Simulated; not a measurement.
Q: Isoelectronic series with 69 electrons, all held in the configuration [Xe] 4f13 6s2, which need not be the ground one along the series. All-electron calculation, scalar-relativistic Kohn-Sham, r2SCAN, spin-unpolarised, spherical densities, finite nucleus; meta-GGA in the generalised Kohn-Sham scheme; Fermi nuclear charge, rms radius of each element as measured or else 0.836 A^(1/3) + 0.57 fm. Program: a radial shooting solver on a logarithmic mesh with Libxc functionals. Total energies (hartree) and orbital eigenvalues (eV):

ion,E (hartree),4f,6s,5p
Tm,-13567.3956,-3.0521,-3.9628,-27.9299
Hf3+,-15075.1494,-60.1312,-29.7424,-73.5775
Re6+,-16680.4884,-141.6640,-66.9892,-135.0999
Pt9+,-18385.3767,-242.8402,-113.8724,-209.5266
Tl12+,-20192.4666,-361.9513,-169.8183,-295.9955
Po15+,-22104.7436,-498.1024,-234.6010,-394.1211
Fr18+,-24125.6271,-650.7541,-308.1614,-503.7187
Th21+,-26259.2881,-819.5510,-390.5448,-624.7099
Np24+,-28510.7696,-1004.244,-481.8765,-757.0802
Es30+,-33386.2459,-1420.650,-692.1312,-1056.121

Estimate the row of Cm27+.

A: E (hartree) -30884.2352; 4f -1204.657; 6s -582.3235; 5p -900.8635.

Time and hardware: 11 timed runs behind this took 0.12 to 0.28 s of wall time each (median 0.13 s), on one thread (processor not recorded).
